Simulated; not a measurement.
Computed order of ionisation of hassium. At each step one electron was removed from each of the four highest sub-shells of the ion before, moves of one valence electron (up to charge 6) and the configuration listed by NIST were tried, and the lowest configuration was kept. Level of theory: Dirac Kohn-Sham, BLYP, spin-unpolarised, spherical densities, finite nucleus; Fermi nuclear charge, rms radius of each element as measured or else 0.836 A^(1/3) + 0.57 fm (a radial shooting solver on a logarithmic mesh with Libxc functionals). Sub-shells are occupied by j as written (lower j first in brackets).

| species | lowest configuration found | NIST configuration | margin to the next tried (eV) | IE (eV) | NIST IE (eV) | kind |
|---|---|---|---|---|---|---|
| Hs28+ | [Xe] 4f14 5d10 5f(5/2: 2, 7/2: 0) | - | 3.587 | 727.84 | - |  |
| Hs29+ | [Xe] 4f14 5d10 5f(5/2: 1, 7/2: 0) | - | 181.67 | 763.92 | - |  |
| Hs30+ | [Xe] 4f14 5d10 | same | 182.54 | 983.88 | 984 | theory |
| Hs31+ | [Xe] 4f14 5d(3/2: 4, 5/2: 5) | same | 30.330 | 1022.7 | 1020 | theory |
| Hs32+ | [Xe] 4f14 5d(3/2: 4, 5/2: 4) | same | 30.852 | 1061.8 | 1060 | theory |
| Hs33+ | [Xe] 4f14 5d(3/2: 4, 5/2: 3) | same | 31.380 | 1101.3 | 1101 | theory |
| Hs34+ | [Xe] 4f14 5d(3/2: 4, 5/2: 2) | same | 31.912 | 1141.2 | 1140 | theory |
| Hs35+ | [Xe] 4f14 5d(3/2: 4, 5/2: 1) | same | 32.448 | 1181.3 | 1180 | theory |
| Hs36+ | [Xe] 4f14 5d(3/2: 4, 5/2: 0) | same | 32.990 | 1255.4 | 1253 | theory |
| Hs37+ | [Xe] 4f14 5d(3/2: 3, 5/2: 0) | same | 152.78 | 1297.3 | 1294 | theory |
| Hs38+ | [Xe] 4f14 5d(3/2: 2, 5/2: 0) | same | 153.25 | 1339.6 | 1338 | theory |
| Hs39+ | [Xe] 4f14 5d(3/2: 1, 5/2: 0) | same | 153.69 | 1382.2 | 1379 | theory |

Reference values: NIST Atomic Spectra Database (exp. = measured, semi-emp. = semi-empirical, theory = theoretical value adopted there). Spin polarisation and multiplet splitting are left out, so open shells lie too high by an amount that depends on their filling.

Beside tabulated values, note that spin-unpolarised runs miss the spin-polarisation part of the exchange energy of open shells.

Run times: 13 timed runs behind this took 0.16 to 0.24 s of wall time each (median 0.2 s), on one thread (processor not recorded).
